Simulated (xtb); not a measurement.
H3Si (SMILES [SiH3]), doublet, at a GFN2-xTB geometry.

xtb was given this input:
```
$ xtb mol.xyz --gfn 0 --uhf 1 --alpb cs2 --json

# file mol.xyz
4

Si     0.00172380     0.00046639     0.05606838
H     -0.01025152     1.41163100    -0.27334508
H      1.21691602    -0.70748096    -0.29344641
H     -1.23079768    -0.71067955    -0.21816587
```

Task: What is the computed partial charges in atom order (GFN0-xTB with ALPB(cs2) in xtb)?

Result: Si1 0.45, H2 -0.15, H3 -0.15, H4 -0.15

Task: Estimate the total energy that GFN0-xTB with ALPB(cs2) returns for this input.

Result: -3.4488 Eh (the separate solvation free energy reported for this run is zero, which alone doesn't show whether ALPB changed the total energy)
